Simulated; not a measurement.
Reactions of C2H7BFN (`BN(C)CF`).

Gas-phase electronic energies from the program, PBE0-D4/def2-TZVP geometries. CCSD(T)/CBS is the MP2 limit (def2-TZVPP, def2-QZVPP) plus CCSD(T) − MP2 in def2-TZVPP, frozen cores. This one scheme is used for every species. DFT in def2-TZVPP. B3LYP here is the variant with VWN-RPA as its local correlation; programs differ in this. Each species was taken in one conformer, which may not be the lowest.

| reaction | CCSD/CBS(def2) (eV) | B3LYP-D4 (eV) | B2PLYP (eV) | CCSD(T)/CBS(def2) (eV) |
| --- | --- | --- | --- | --- |
| `BN(C)CF` + `OC(F)(F)F` → `FCOC(F)(F)F` + `BNC` | 0.26 | 0.22 | 0.23 | 0.27 |
| `BN(C)CF` + `O[SiH](F)F` → `B[Si](O)(F)F` + `CNCF` | 1.78 | 1.78 | 1.82 | 1.81 |
| `BN(C)CF` + `CB[SiH2]S` → `BS[SiH2]BC` + `CNCF` | 0.55 | 0.52 | 0.53 | 0.53 |
| `BN(C)CF` + ethanol → `BOCC` + `CNCF` | -0.08 | -0.12 | -0.13 | -0.07 |
| `BN(C)CF` + `C=CS` → `BSC=C` + `CNCF` | 0.38 | 0.37 | 0.36 | 0.37 |
| `BN(C)CF` + `F[SiH2]B[SiH3]` → `BB[SiH2]F` + `CN([SiH3])CF` | 0.82 | 0.77 | 0.81 | 0.84 |
| `BN(C)CF` + `[SiH3]C1C=N1` → `BC1C=N1` + `CN([SiH3])CF` | 0.73 | 0.70 | 0.72 | 0.74 |
| `BN(C)CF` + `O[SiH2]S[SiH3]` → `BO[SiH2]S[SiH3]` + `CNCF` | 0.09 | 0.05 | 0.08 | 0.11 |
| `BN(C)CF` + ethylmethylamine → `BN(C)CC` + `CNCF` | -0.11 | -0.14 | -0.12 | -0.12 |
| `BN(C)CF` + H₂S → `FCS` + `BNC` | 0.15 | 0.11 | 0.11 | 0.15 |

Largest T1 diagnostic: 0.014, for `BSC=C`.

Wall times of runs on species here (3 to 15 atoms): PBE0-D4/def2-TZVPP single point (24 runs), 0.25 to 10 s each; CCSD(T)/def2-QZVPP single point (2 runs), 8 s to 5.6 min each. They ran on 2 to 4 threads of various AMD EPYC, Arm Neoverse and Intel Xeon processors (where recorded). Some hosts were shared, and the program was a development build.
